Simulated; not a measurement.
Cost and result up the ladder for Tc(CF3)(CO)5 (TcC6O5F3) (15 atoms). Charge 0, multiplicity 1. Geometry: PBE-D4/def2-SVP.

Cartesian coordinates in Å:
```
Tc -0.172 -0.367 0.179
C 0.669 1.482 -0.724
F 1.255 1.259 -1.943
F 1.653 2.041 0.052
F -0.242 2.479 -0.933
C -0.877 -2.033 0.993
O -1.283 -3.007 1.469
C -1.973 0.484 0.090
O -3.005 0.992 0.029
C 1.715 -1.020 0.167
O 2.811 -1.376 0.149
C 0.132 0.501 1.951
O 0.309 1.018 2.965
C -0.423 -1.041 -1.682
O -0.569 -1.413 -2.763
```

The program on 4 threads of Intel Xeon on a shared host. Times are rough, and most runs start from the orbitals of an earlier one. PBE0-D4/def2-TZVP serves as the yardstick here, not as an exact answer. Differences are given only for rows in sets of like size (and for xTB, whose basis is part of the method), since another set adds its own error. Binding counts from free atoms at the same level (Tc sextet, C triplet, F doublet, O triplet; other spins of the atoms weren't run), without zero-point energy or a counterpoise term.

In the def2 sets Tc takes a core potential, while STO-3G treats all electrons; there is no spin–orbit coupling. Correlated methods freeze 14 core orbitals; core or outer-core shells of Tc are correlated, in sets that lack core-valence functions. The rows differ in basis, and correlated rows in double-zeta sets carry the largest basis error.

Correlated methods converge slowly with the basis, most of all in double-zeta sets.

```
                          level  functions  wall time
                      HF/STO-3G         97        7 s
                PBE-D4/def2-SVP        227      7.5 s
               PBE0-D4/def2-SVP        227       14 s
                   MP2/def2-SVP        227       16 s
               PBE-D4/def2-TZVP        474       19 s
            r2SCAN-D4/def2-TZVP        474       29 s
           r2SCANh-D4/def2-TZVP        474       56 s
 B97M-V/def2-TZVP (with forces)        474       67 s
PBE0-D4/def2-TZVP (with forces)        474       70 s
```

Question: Estimate what each level gives for the binding energy per atom (eV).

Answer: 
```
                          level  binding energy per atom (eV)  difference from PBE0-D4/def2-TZVP (eV)                         remarks
                      HF/STO-3G                          2.78                                       –                               –
                PBE-D4/def2-SVP                          6.04                                       –                               –
               PBE0-D4/def2-SVP                          5.64                                       –                               –
                   MP2/def2-SVP                          5.60                                       –  test for broken spin undecided
               PBE-D4/def2-TZVP                          5.91                                    0.37                               –
            r2SCAN-D4/def2-TZVP                          5.58                                    0.04                               –
           r2SCANh-D4/def2-TZVP                          5.45                                   -0.09                               –
 B97M-V/def2-TZVP (with forces)                          5.47                                   -0.07                               –
PBE0-D4/def2-TZVP (with forces)                          5.54                                    0.00                               –
```
